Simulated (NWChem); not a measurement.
System: GaNH4F2; SMILES of its parts N.[F][GaH][F]

The following NWChem deck was run.

```
start job
memory heap 200 mb stack 900 mb global 1100 mb
geometry units angstroms noautosym nocenter noautoz
  Ga    -0.291010    -0.028028     0.290629
  H     -0.572993    -0.329261     1.799488
  F     -0.643962     1.581209    -0.380852
  F     -0.512428    -1.301460    -0.931677
  N      1.796892     0.138830    -0.081811
  H      2.435079     0.017532     0.702886
  H      1.928398     1.067278    -0.484447
  H      2.002741    -0.559961    -0.796487
end
basis spherical
  * library pcsseg-1
end
dft
  xc bhlyp
  iterations 150
end
property
  shielding 6 1 2 3 5 6 7
end
task dft property
```

Structure relaxed at the B3LYP/6-31G* (spherical d) level.

GIAO values for the isolated, static molecule; σ is the absolute isotropic shielding, δ = σ(reference) − σ with the isolated reference molecule computed at the same levels (19F: trichlorofluoromethane, 1H: tetramethylsilane, 15N: ammonia).

Atoms are numbered as in the input.

Task: Give the results of this calculation. (BHandHLYP/pcSseg-1, GIAO.) Quantities: σ Ga1 (ppm); δ H2 (ppm); δ F3 (ppm); δ N5 (ppm); δ H6 (rotor mean) (ppm).

Result: 
```yaml
"σ Ga1 (ppm)": 1656.2
"δ H2 (ppm)": 4.53
"δ F3 (ppm)": -186.7
"δ N5 (ppm)": 34.2
"δ H6 (rotor mean) (ppm)": 2.30
```
